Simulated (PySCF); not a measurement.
CH4ClFOSi, SMILES CO[SiH](F)Cl.

Geometry: B3LYP-D3(BJ)/def2-SVP. The values are those of a single conformer.

Two levels are set side by side: TDDFT-PBE/def2-SVPD (PySCF) and TDDFT-B3LYP/def2-SVPD (PySCF). Vertical, same geometry. The lowest singlet is HOMO→LUMO 98 % with PBE and HOMO→LUMO 97 % with the other functional; states are paired by order. Differences are taken from unrounded values.

| quantity | TDDFT-B3LYP |
|---|---|
| lowest singlet excitation (eV) | 7.80 |
| lowest triplet excitation (TDA) (eV) | 7.64 |

Q: What does TDDFT-PBE give, and how far is it from TDDFT-B3LYP? (An estimate is asked for; the answer gives what the named calculation found.)

A: 
| quantity | TDDFT-PBE | TDDFT-PBE minus TDDFT-B3LYP |
|---|---|---|
| lowest singlet excitation (eV) | 7.01 | -0.78 |
| lowest triplet excitation (TDA) (eV) | 6.87 | -0.77 |

A lower first singlet is the usual sign of a functional without exact exchange. Differences between two approximate levels are no errors against the true value.

Rough cost on one machine, each run with all the roots and properties that it gave: TDDFT-B3LYP against TDDFT-PBE about 3 times.
